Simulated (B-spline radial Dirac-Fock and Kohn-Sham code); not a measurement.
# Characteristic X-ray lines: Cf²⁺

System: Cf²⁺, [Rn] 5f10, inside a Watson sphere of charge -2 and radius 3 Å (a model of the Madelung potential; inside it an electron's potential energy is raised by 9.6 eV).

The run's input, task.json:

```json
{"items": [{
  "Z": 98,
  "q": 2,
  "cfg": [[1, 0, 2], [2, 0, 2], [2, 1, 6], [3, 0, 2], [3, 1, 6], [3, 2, 10], [4, 0, 2], [4, 1, 6], [4, 2, 10], [4, 3, 14], [5, 0, 2], [5, 1, 6], [5, 2, 10], [5, 3, 10], [6, 0, 2], [6, 1, 6]],
  "A": 251,
  "rrms": 5.8435,
  "watson": [-2, 3.0],
  "do": ["binding"]
}]}
```

Launch: `python xray_run.py task.json out`

Method: Dirac-Fock energy differences between relaxed states, corrected for Breit and QED terms. Computed with a radial finite-basis atomic code. A line energy is the difference of two single-hole energies; the list is a selection of electric-dipole transitions between resolved j subshells. The model has no electron correlation.

| line | energy (eV) | wavelength (Å) |
| --- | --- | --- |
| Kβ2' (K-N3) | 133638.6 | 0.092776 |
| Kβ2'' (K-N2) | 133305.5 | 0.093008 |
| Kβ1 (K-M3) | 129809.4 | 0.095513 |
| Kβ3 (K-M2) | 128581.1 | 0.096425 |
| Kα1 (K-L3) | 115029.8 | 0.10778 |
| Kα2 (K-L2) | 109827.6 | 0.11289 |
| Lγ4 (L1-O3) | 25760.3 | 0.48130 |
| Lγ6 (L2-O4) | 24966.7 | 0.49660 |
| Lγ3 (L1-N3) | 24722.8 | 0.50150 |
| Lγ2 (L1-N2) | 24389.7 | 0.50835 |
| Lγ1 (L2-N4) | 24111.9 | 0.51420 |
| Lγ5 (L2-N1) | 23287.0 | 0.53242 |
| Lβ3 (L1-M3) | 20893.5 | 0.59341 |
| Lβ1 (L2-M4) | 20621.8 | 0.60123 |
| Lβ5 (L3-O5) | 19777.0 | 0.62691 |
| Lβ4 (L1-M2) | 19665.3 | 0.63047 |
| Lβ7 (L3-O1) | 19484.0 | 0.63634 |
| Lβ2 (L3-N5) | 18969.5 | 0.65360 |
| Lβ15 (L3-N4) | 18909.7 | 0.65566 |
| Lη (L2-M1) | 18339.5 | 0.67605 |
| Lβ6 (L3-N1) | 18084.8 | 0.68557 |
| Lα1 (L3-M5) | 15656.4 | 0.79191 |
| Lα2 (L3-M4) | 15419.6 | 0.80407 |
| Lℓ (L3-M1) | 13137.3 | 0.94376 |
| Mγ (M3-N5) | 4189.9 | 2.9591 |
| Mβ (M4-N6) | 3947.9 | 3.1405 |
| Mα1 (M5-N7) | 3726.9 | 3.3267 |
| Mα2 (M5-N6) | 3711.1 | 3.3409 |
| Mζ1 (M5-N3) | 2952.4 | 4.1995 |
| Mζ2 (M4-N2) | 2856.1 | 4.3410 |
